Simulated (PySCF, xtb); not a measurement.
In(H)2(Cl)(OMe2) (C₂H₈ClInO), SMILES COC.[Cl][InH2] (of its parts, which are bonded in the computed structure), neutral, multiplicity 1.

Harmonic wavenumbers (cm⁻¹) from GFN2-xTB in xtb at its own minimum, in rising order: 40, 51, 108, 118, 152, 207, 274, 305, 306, 351, 420, 478, 610, 932, 1066, 1112, 1122, 1147, 1216, 1396, 1402, 1448, 1455, 1462, 1470, 1571, 1623, 2923, 2926, 2934, 2936, 2990, 2991.

### Question
What does PBE0-D3(BJ)/def2-SVP in PySCF 2.14.0 give at its own minimum? (An estimate is asked for; the answer gives what the named calculation found.)

### Answer
66, 93, 162, 169, 200, 208, 298, 331, 349, 417, 435, 581, 600, 957, 1124, 1157, 1201, 1209, 1275, 1439, 1454, 1464, 1472, 1476, 1487, 1823, 1828, 3040, 3045, 3138, 3143, 3188, 3189. Paired by order, the mean absolute difference is 76 cm⁻¹ and the zero-point energies are 56.5 and 60.1 kcal/mol.
